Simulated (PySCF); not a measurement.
C₂ClO₂Pt (SMILES [O+]#[C-]->[Pt]([Cl])<-[C-]#[O+]), doublet, geometry from GFN2-xTB (such geometries of metal compounds can be far from the true shape) (the multiplicity is a formal guess) (core potentials on Pt).

PySCF was given this input:
```python
from pyscf import gto, scf, dft

mol = gto.M(
    atom='''
Pt    0.00371783   -0.11568907    0.14753649
Cl   -1.93109576   -0.88150464   -0.35251612
O    -0.03880260    1.92335380   -1.90394946
C    -0.07715069    1.69516656   -0.78325718
O     2.83352493   -0.13392077    1.20667018
C     1.77396054   -0.07952286    0.79378428
''',
    basis='def2-svp',
    ecp={'Pt': 'def2-svp'},
    spin=1,
    verbose=4,
)

mf = dft.ROKS(mol)
mf.xc = 'pbe0'
mf = mf.density_fit(auxbasis='def2-universal-jkfit')
mf.kernel()
```

Q: What does this run give for the nuclear repulsion energy, Mulliken (on the basis functions themselves) charges in atom order, dipole moment?

A: 
```yaml
nuclear_repulsion_energy: 320.6838 Eh
Mulliken (on the basis functions themselves) charges in atom order: Pt1 0.19, Cl2 -0.23, O3 -0.03, C4 0.04, O5 -0.04, C6 0.06
dipole_moment: 2.24 D
```

These values belong to the state on which the SCF converged, which isn't shown to be the lowest.
